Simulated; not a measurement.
Cost and result for the atomization energy of CH$_{6}$AlClOSi (11 atoms, 10 bonds).

```xyz
11

O     0.311    0.736   -2.010
C     0.185   -0.491   -1.597
Cl    2.017   -1.129   -0.267
Al   -0.164   -1.009    0.319
Si   -0.607    0.873    1.820
H     0.764    0.807   -2.862
H     0.442   -1.246   -2.349
H    -0.815   -2.451    0.447
H    -2.060    1.218    1.875
H    -0.188    0.581    3.222
H     0.113    2.111    1.400
```

Total charge 0; spin multiplicity 1. The bonds changed during the relaxation, so this is another structure than the one it started from. The structure was optimised at the PBE0-D4/def2-TZVP level. It is one conformer, not always the lowest. Program: an electronic-structure code. All runs use 4 threads of a server CPU on a shared host. Times are those of one run each, without the atoms' runs, and a repeat can differ threefold. Electronic energies, without spin–orbit coupling; frozen cores. CCSD(T)/CBS adds CCSD(T) − MP2 in def2-TZVPP to the MP2 limit, and its time is that of the two runs behind it. T1 = 0.016. B3LYP takes the VWN-RPA correlation (the form of Gaussian; ORCA's B3LYP/G).

CCSD(T)/CBS is a level of theory with its own doubt, some kJ/mol a heavy atom from the limit and from the frozen cores, so smaller differences don't rank the functionals.

```
                             level  functions  wall time  atomization (kJ/mol)  difference from CCSD(T)/CBS  per bond
                BLYP-D4/def2-TZVPP        272        6 s                3399.2                        -22.0      -2.2
              revPBE-D4/def2-TZVPP        272      6.5 s                3383.8                        -37.4      -3.7
                PBE0-D4/def2-TZVPP        272        9 s                3399.5                        -21.7      -2.2
                  CCSD(T)/def2-SVP        112       11 s                3200.8                       -220.4     -22.0
             r2SCANh-D4/def2-TZVPP        272       12 s                3414.3                         -6.9      -0.7
r2SCAN-D4/def2-TZVPP (with forces)        272       12 s                3440.2                         19.0       1.9
 B3LYP-D4/def2-TZVPP (with forces)        272       13 s                3406.2                        -15.0      -1.5
                 B2PLYP/def2-TZVPP        272       15 s                3358.9                        -62.3      -6.2
               PBE-QIDH/def2-TZVPP        272       16 s                3372.3                        -48.9      -4.9
                 B97M-V/def2-TZVPP        272       17 s                3452.7                         31.5       3.1
                    MP2/def2-QZVPP        504       51 s                3406.8                        -14.4      -1.4
                CCSD(T)/def2-TZVPP        272      4 min                3322.3                        -98.9      -9.9
                 CCSD(T)/CBS(def2)          –    4.8 min                3421.2                          0.0       0.0
```

From r2SCAN to r2SCAN0 (25 % exact exchange), in def2-TZVPP and without D4, the atomization energy moves by −63.8 kJ/mol: exact exchange takes away binding that semilocal exchange gives to molecules. At CCSD(T), def2-SVP lies −220.4 kJ/mol from the extrapolated value and def2-TZVPP −98.9 kJ/mol: correlation converges slowly with the basis, and small sets miss more of it in the bonded molecule than in its fragments. The D4 term adds +41.7 kJ/mol with B3LYP and +22.2 kJ/mol with PBE0; it sums over pairs of atoms, weighted by their polarisabilities, and B3LYP, whose exchange is more repulsive, gets the larger term.

Wall times of runs on species here (11 atoms): PBE0-D4/def2-SVP single point, 1.4 s; PBE-D4/def2-TZVPP single point, 3 s; r2SCAN-D4/def2-TZVPP single point, 6 s; r2SCANh-D4/def2-TZVPP single point, 7 s; MP2/def2-QZVPP single point, 26 s; PBE0-D4/def2-TZVP vibrational analysis, 3.3 min. They ran on 4 threads of Arm Neoverse V2. The machines were shared, so the times are rough. The program was a development build.
